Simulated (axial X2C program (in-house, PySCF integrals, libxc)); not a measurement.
Which molecule has these constants?

All values come from calculations with an axial X2C code built on PySCF integrals, spin-free (one-electron X2C) or two-component (2c: spin–orbit coupling with atomic mean-field Coulomb and Gaunt terms, which also bring small scalar terms), in Dyall basis sets with cores contracted in-house; open shells are unrestricted.

A two-component PBE0 calculation in a Dyall 3-zeta basis gave Re = 1.717 Å, ωe = 1757.4 cm⁻¹, De = 2.36 eV, dipole magnitude 2.60 D, Ω = 5/2.

Question: Which molecule is it?
A. MoH
B. WH
C. CrH
D. SgH

Answer: A. The others have WH 1.703 Å and 1937.5 cm⁻¹ (Ω = 5/2); SgH 1.731 Å and 1960.4 cm⁻¹ (Ω = 1/2); CrH 1.653 Å and 1658.5 cm⁻¹ (Ω = 5/2).

Each entry is the lowest single determinant of a limited PBE0 search at one distance. De goes to single-determinant-based atoms at the same level (for ions the charge split of lowest energy) and is withheld (n/a) where an atom does not fit its ground term or J level. Main or longest-lived isotopes. One determinant is a doubtful description, or other states lie close, for MoH, WH, SgH, CrH; these need not be ground states, and all values refer to the states named. With several unpaired electrons the Ω given is that of one determinant, not necessarily of the lowest component. The functionals have no current term, which raises determinants with orbital currents.

Run times: 4 timed runs behind this (inputs of 2 atoms) needed 2.1 to 22 s of wall time each, on 1 to 2 threads of Arm Neoverse V2 or Intel Xeon Platinum 8375C (Ice Lake), where recorded. Some hosts were shared with other jobs, which can slow a run.
